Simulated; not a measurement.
BFGeH4S, SMILES `F[BH][GeH2][SH]`. Charge 0, multiplicity 1.

```xyz
8

F     1.694    0.044    1.533
B     1.127    0.695    0.535
Ge   -0.828    0.242    0.001
S    -0.556   -1.310   -1.597
H     1.812    1.464   -0.079
H    -1.729   -0.318    1.116
H    -1.552    1.383   -0.729
H     0.032   -2.200   -0.780
```

**Question.** List the harmonic frequencies (cm⁻¹, unscaled) at PBE0-D4/def2-TZVP. (Estimate.)

**Answer.** The calculation gave: 39, 105, 171, 226, 392, 415, 545, 631, 680, 787, 798, 862, 1098, 1317, 2137, 2164, 2599, 2712.

**Question.** Is this a minimum?

**Answer.** Yes, all 18 modes are real.

**Question.** Give the ideal-gas thermochemistry at 298.15 K and 1 bar (rigid rotor, harmonic oscillator; point group C1, symmetry number 1).

**Answer.** Zero-point energy 105.7 kJ/mol; H(298) − E = 126.3 kJ/mol; entropy 355.4 J/(mol·K), of which translation 170.4, rotation 114.4, vibration 70.7; G(298) − E = 20.3 kJ/mol. Modes under 100 cm⁻¹ are hindered rotations or soft bends, so the harmonic entropy is rough.

**Question.** And at 400, 500, 600, 800 and 1000 K?

**Answer.** 
```csv
T (K),H − E (kJ/mol),S (J/mol/K),G − E (kJ/mol)
400,137.2,386.8,-17.5
500,149.1,413.4,-57.6
600,162.0,436.9,-100.1
800,190.0,477.0,-191.6
1000,220.1,510.5,-290.5
```

Wall times of runs on this molecule (8 atoms): PBE0-D4/def2-TZVP relaxation, 27 s; PBE0-D4/def2-TZVP vibrational analysis, 81 s. They ran on 4 threads (processor not recorded). The program was a development build.
